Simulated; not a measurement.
System: BNH2Cl2, charge 0, singlet. BNH2Cl2 (SMILES NB(Cl)Cl).
B3LYP-D3(BJ)/def2-TZVP minimum from the program:
```
B
N 1 1.3854
H 2 1.0060 1 122.41
H 2 1.0060 3 115.17 1 -180.00
Cl 1 1.7705 2 120.26 3 180.00
Cl 1 1.7705 2 120.26 3 0.00
```

Property: enthalpy of formation at 298 K (by atomisation, with harmonic B3LYP-D3(BJ) thermal terms and the atoms' measured values of the G2/97 table; no spin-orbit terms), in kcal/mol. Open shells are spin-unrestricted; no spin-orbit coupling. Correlated methods leave the cores frozen. Rows without X2C or -DK are non-relativistic. CBS(X,Y): correlation extrapolated as X^-3, Hartree-Fock from the larger set (Q,5: extrapolated as (X+1)exp(-9√X)). A bracket is a step between two methods taken in the basis named. The functionals are non-relativistic, so their misses hold any scalar relativity. 'core' is core correlation in cc-pwCVTZ (1s frozen past Ne), 'X2C' scalar relativity in cc-pVTZ-DK, both at CCSD(T). Where a partner has so few electrons that a lower coupled-cluster level is exact, that level stands in.

```
level                                                                                 program  enthalpy of formation at 298 K (kcal/mol)  difference against the last row
------------------------------------------------------------------------------------  -------  -----------------------------------------  -------------------------------
CAM-B3LYP/def2-TZVPD                                                                  unnamed                                      -97.1                              2.6
MP2/CBS(cc-pV(T+d)Z,cc-pV(Q+d)Z)                                                      unnamed                                     -115.4                            -15.7
CCSD(T)/cc-pV(Q+d)Z                                                                   unnamed                                      -90.5                              9.2
CCSD(T)/CBS(cc-pV(T+d)Z,cc-pV(Q+d)Z) + core + X2C                                     unnamed                                      -99.2                              0.5
CCSDT(Q)/cc-pV(D+d)Z                                                                  unnamed                                      -52.0                             47.7
CCSD(T)/CBS(cc-pV(Q+d)Z,cc-pV(5+d)Z) + [CCSDT(Q) - CCSD(T)]/cc-pV(D+d)Z + core + X2C  unnamed                                      -99.7                              0.0
```
